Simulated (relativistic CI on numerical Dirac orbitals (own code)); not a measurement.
Calculated at this level of theory: Dirac-Coulomb-Breit CI, separate exchange-only KLI orbitals for each configuration, model QED (radiative potential, 1s self-energy scaled to tabulated hydrogen-like ionisation energies up to Z = 110 and extrapolated), unscaled Slater integrals (own radial code, finite nucleus).

The strongest absorption lines from the ground level of an ion, among the configurations computed and to levels below about 830 eV (vacuum wavelength in nm, gf): 1.9002 (0.011), 2.2270 (0.13), 2.3198 (0.0012), 2.3464 (0.00066), 2.3617 (6.2), 2.4050 (0.0002), 2.4249 (0.00017), 2.4621 (1.3).

(1) Which ion is it?
A. Rg⁵³⁺
B. Rg⁵¹⁺
C. Lr⁴⁵⁺
D. Bh⁴⁹⁺

Answers

(1) A. Rg⁵³⁺ has 58 electrons and the ground level 4s²4p⁶4d¹⁰4f¹² ³H6; the strongest line goes to 4s²4p⁶4d⁹4f¹³ ³G°5. The pattern of lines fixes the number of electrons, and along that sequence the line energies rise steadily with the charge (about as its square where n changes within one kind of shell, about linearly where n is kept but much faster in heavy ions where fine structure, which grows about as Z⁴, sets the gap, and irregularly where shells cross), which fixes Z. Configurations outside the model, such as inner-shell arrays, can give stronger lines. At this charge energies of transitions that change n are usually good to better than 1 %, and those within a shell (Δn = 0) to a few per cent.

LS names give the leading component of a level, which can be under half, so a name can repeat, a term be missing and a line seem to break the LS rules.

Cost: the calculation behind this took 2.2 s on one thread (processor not recorded).
